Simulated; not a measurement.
Results of a calculation; reference values are marked as such.
Cu VI, configuration [Ar] 3d5 4s1 (not the ground configuration). Level of theory: scalar-relativistic Kohn-Sham, LDA (Slater exchange, Perdew-Wang correlation), spin-polarised, spherical densities, finite nucleus; open shells are filled with parallel spins first; Fermi nuclear charge, rms radius 3.8823 fm (a radial shooting solver on a logarithmic mesh with Libxc functionals).

Unscreened Slater integrals over Kohn-Sham orbitals (cm^-1). They are taken over the spin-up orbitals.

\begin{tabular}{lr}
integral & value \\ \hline
F0(4s,4s) & 114850 \\
F0(4s,3d) & 143740 \\
G2(4s,3d) & 14896 \\
F0(4s,3p) & 144510 \\
G1(4s,3p) & 12220 \\
F0(4s,3s) & 144950 \\
G0(4s,3s) & 9025.0 \\
F0(3d,3d) & 274380 \\
F2(3d,3d) & 132550 \\
F4(3d,3d) & 83639 \\
F0(3d,3p) & 276760 \\
F2(3d,3p) & 133910 \\
G1(3d,3p) & 162190 \\
G3(3d,3p) & 100800 \\
F0(3d,3s) & 280030 \\
G2(3d,3s) & 124460 \\
F0(3p,3p) & 281790 \\
F2(3p,3p) & 141650 \\
F0(3p,3s) & 284910 \\
G1(3p,3s) & 188770 \\
F0(3s,3s) & 288410 \\
\end{tabular}

Derived for the open shells (J is the average intra-shell exchange parameter used in DFT+U). 3d: Racah B = F2/49 - 5 F4/441 = 1757 cm^-1, C = 35 F4/441 = 6638 cm^-1, C/B = 3.78, F4/F2 = 0.631, J = (F2 + F4)/14 = 15440 cm^-1.

The run behind this needed 0.14 s on one thread (processor not recorded).
